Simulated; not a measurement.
Species: the iron ion Fe12+. Configuration: [He] 2s1 2p6 3s2 3p3 (not the ground configuration). Method: non-relativistic Kohn-Sham, PBE, spin-polarised, spherical densities, point nucleus; open shells are filled with parallel spins first; computed with a radial shooting solver on a logarithmic mesh with Libxc functionals.

Radial electron density D(r) = 4 pi r^2 rho(r):

r (bohr)  D(r) (e/bohr)  spin D(r)
0.001936         0.4906     0.0218
0.002165         0.6065     0.0270
0.002422         0.7487     0.0333
0.002709         0.9228     0.0411
0.00303           1.135     0.0505
0.003389          1.394     0.0620
0.003791          1.708     0.0760
0.00424           2.088     0.0928
0.004743          2.545      0.113
0.005305          3.092      0.137
0.005934          3.744      0.166
0.006637          4.516      0.200
0.007423          5.424      0.240
0.008303          6.483      0.286
0.009287          7.708      0.339
0.01039           9.109      0.400
0.01162           10.69      0.468
0.013             12.46      0.542
0.01454           14.40      0.623
0.01626           16.49      0.708
0.01819           18.68      0.794
0.02034           20.93      0.879
0.02275           23.16      0.957
0.02545           25.28       1.02
0.02846           27.17       1.07
0.03184           28.73       1.10
0.03561           29.85       1.10
0.03983           30.43       1.07
0.04455           30.45       1.01
0.04983           29.91      0.931
0.05574           28.90      0.856
0.06234           27.60      0.807
0.07029           26.15      0.823
0.07862           25.05      0.943
0.08794           24.46       1.20
0.09836           24.59       1.63
0.11              25.48       2.22
0.1231            27.01       2.93
0.1376            28.85       3.70
0.154             30.49       4.41
0.1722            31.38       4.92
0.1926            31.04       5.12
0.2154            29.19       4.96
0.241             25.90       4.48
0.2695            21.60       3.80
0.3015            17.02       3.16
0.3372            12.97       2.78
0.3771            10.11       2.84
0.4218            8.726       3.35
0.4718            8.618       4.17
0.5278            9.178       4.99
0.5903            9.641       5.49
0.6603            9.406       5.44
0.7385            8.264       4.80
0.826             6.438       3.75
0.9239            4.402       2.57
1.033             2.619       1.53
1.156             1.343      0.791
1.293            0.5861      0.349
1.446            0.2141      0.129
1.617           0.06416     0.0394
1.809           0.01545    0.00968
2.024          0.002921    0.00187
2.263         0.0004230   0.000278

D(r) has 3 maxima, at r = 0.0421, 0.178, 0.605 bohr, and minima at 0.0915, 0.450 bohr, inside which lie 2.13, 9.35 electrons.

Run time: the run behind this took 0.06 s of wall time on one thread (processor not recorded).
